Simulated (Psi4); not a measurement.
HfO2, singlet, geometry from GFN2-xTB (such geometries of metal compounds can be far from the true shape) (core potentials on Hf), atoms displaced at random by about 0.05 Å a coordinate.

Here is a job for Psi4.
```
memory 2 GB

molecule mol {
0 1
Hf    0.082956   -0.086222    0.114782
O     0.560792    0.330659   -1.640564
O    -1.629886   -0.244393    0.326562
}

set {
  basis def2-svp
  reference rks
}

optimize('pbe0')
print_variables()
```

Question: What is the computed dipole moment (Psi4 1.11 with PBE0/def2-SVP)?

Answer: 7.94 D

Question: Predict the number of basis functions from PBE0/def2-SVP.

Answer: 60

Question: Estimate the total energy at the end of the optimisation that PBE0/def2-SVP returns for this input.

Answer: -198.1802 Eh

Question: Predict the nuclear repulsion energy from PBE0/def2-SVP.

Answer: 68.9732 Eh
